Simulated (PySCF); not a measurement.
C3F5, charge +1, singlet, at a GFN2-xTB geometry (a state made from the parent by changing its charge). Base run: PBE/STO-3G in PySCF.

Geometry (Å):
```xyz
8

F      2.2748    -0.5928     0.4228
C      1.2273    -0.1931    -0.1700
F      1.4077     0.1568    -1.3837
C     -0.0223    -0.1436     0.4653
F     -0.0827    -0.5317     1.7232
C     -1.2125     0.2883    -0.1385
F     -1.2766     0.6865    -1.3490
F     -2.3182     0.3136     0.4821
```
Charge +1, spin multiplicity 1.
All else is at PySCF's defaults.

Each row names what was changed in the base input (with any setting that the change needs).

```csv
change,E (Eh),HOMO (eV),HOMO-LUMO gap (eV),core-seconds (rough)
base,-604.01052,-9.69,2.28,5
functional = b97m_v,-604.65200,-10.39,2.69,200
functional = r2scan,-604.44031,-10.18,2.57,6
functional = revpbe,-604.46516,-9.65,2.29,4
functional = o3lyp,-604.56710,-10.61,3.23,3
functional = m06l,-604.57887,-10.23,2.49,5
functional = blyp; dispersion = d3bjm,-604.42351,-9.57,2.27,6
functional = lc_wpbe,-604.20685,-13.53,8.64,10
functional = bp86,-604.58515,-9.79,2.29,5
functional = blyp; dispersion = d3zero,-604.41288,-9.57,2.27,5
functional = tpssh,-604.68724,-10.46,3.16,8
functional = camb3lyp,-604.33596,-12.46,6.54,10
functional = pbe; dispersion = d4,-604.01582,-9.69,2.28,6
```

Totals shift with the method and basis; they matter in differences.
